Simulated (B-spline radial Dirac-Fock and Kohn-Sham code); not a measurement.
Model: Dirac-Fock energy differences between relaxed states, corrected for Breit and QED terms. Program: a B-spline atomic structure program. Electron correlation is not included.

Q: Identify the element and charge state from the binding energies below (tabulated ground configuration; the least bound level is included).

| level | binding energy (eV) |
| --- | --- |
| 1s | 195715.1 |
| 2s | 49345.6 |
| 2p | 41925.4 |

A: Ds¹⁰²⁺: Z = 110 with 8 electrons, [He] 2s2 2p4. The hydrogen-like estimate √(E/Ry) = 119.9 for the K level lies 9.9 above Z (screening lowers it, relativity raises it); the outermost level, at 41925.4 eV, points to the charge.

Q: Identify the element and charge state from the binding energies below (tabulated ground configuration; the least bound level is included).

```tsv
level	binding energy (eV)
K	19407.9
L1	3116.8
L2	2880.9
L3	2786.3
M2	755.0
M3	738.1
M4,5	586.1
```

A: Nb¹⁵⁺: Z = 41 with 26 electrons, [Ar] 3d8. The hydrogen-like estimate √(E/Ry) = 37.8 for the K level lies 3.2 below Z (screening lowers it, relativity raises it); the outermost level, at 586.1 eV, points to the charge.

Q: Identify the element and charge state from the binding energies below (tabulated ground configuration; the least bound level is included).

| level | binding energy (eV) |
| --- | --- |
| 1s | 7495.0 |
| 2s | 1219.1 |
| 2p1/2 | 1092.5 |
| 2p3/2 | 1080.1 |
| 3s | 391.2 |
| 3p | 356.2 |

A: Fe¹²⁺: Z = 26 with 14 electrons, [Ne] 3s2 3p2. The hydrogen-like estimate √(E/Ry) = 23.5 for the K level lies 2.5 below Z; the outermost level, at 356.2 eV, points to the charge.

Q: Identify the element and charge state from the binding energies below (tabulated ground configuration; the least bound level is included).

| level | binding energy (eV) |
| --- | --- |
| 3d5/2 | 4152.7 |
| 4s | 1981.5 |
| 4d3/2 | 1290.8 |
| 4d5/2 | 1245.1 |
| 4f7/2 | 875.3 |
| 5s | 782.6 |
| 5d | 528.6 |

A: Np²¹⁺: Z = 93 with 72 electrons, [Xe] 4f14 5d4.

Q: An atom or ion in its tabulated ground configuration has these computed binding energies (the last is its least bound level). Which is it?

```csv
level,binding energy (eV)
K,43027.8
L1,9870.2
"L2,3",9325.9
```

A: La⁴⁹⁺: Z = 57 with 8 electrons, [He] 2s2 2p4. The hydrogen-like estimate √(E/Ry) = 56.2 for the K level lies 0.8 below Z (screening lowers it, relativity raises it); the outermost level, at 9325.9 eV, points to the charge.
